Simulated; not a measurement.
The thulium ion Tm4+, 65 electrons, occupied as [Xe] 4f11 (the NIST ground configuration). Method: scalar-relativistic Kohn-Sham, PBE, spin-polarised, spherical densities, point nucleus; open shells are filled with parallel spins first (spin-orbit coupling, left out, can overturn this in heavy ions); computed with a radial shooting solver on a logarithmic mesh with Libxc functionals.

Normalised radial functions P(r) = r R(r), r in bohr:

r	5s down
0.001491	0.0723
0.001721	0.0804
0.001988	0.0891
0.002278	0.0979
0.00263	0.1077
0.003038	0.1180
0.003508	0.1285
0.004052	0.1390
0.004679	0.1491
0.005404	0.1585
0.006241	0.1665
0.007208	0.1723
0.008324	0.1752
0.009613	0.1740
0.0111	0.1676
0.01282	0.1548
0.01481	0.1344
0.0171	0.1054
0.01975	0.0672
0.02263	0.0227
0.02613	-0.0322
0.03018	-0.0927
0.03485	-0.1543
0.04025	-0.2110
0.04648	-0.2546
0.05368	-0.2758
0.062	-0.2653
0.0716	-0.2162
0.08269	-0.1265
0.0955	-0.0019
0.1103	0.1416
0.1274	0.2780
0.1471	0.3740
0.1699	0.3967
0.1962	0.3233
0.2248	0.1647
0.2596	-0.0715
0.2998	-0.3231
0.3462	-0.5177
0.3999	-0.5871
0.4618	-0.4915
0.5333	-0.2368
0.6159	0.1245
0.7113	0.5104
0.8215	0.8361
0.9487	1.0386
1.096	1.0914
1.265	1.0061
1.461	0.8244
1.688	0.6020
1.949	0.3904
2.233	0.2312
2.579	0.1163
2.978	0.0502
3.44	0.0181
3.972	0.0053
4.588	0.0013
5.298	0.0002
6.119	0.0000

5s down: eigenvalue -100.74 eV, 4 radial nodes at r = 0.0241, 0.0957, 0.249, 0.588 bohr, <r> = 1.19 bohr, 90 % of the charge inside 1.70 bohr.

The calculation behind this needed 0.41 s of wall time on one thread of Arm Neoverse N1. The host was shared with other jobs, which can slow a run.
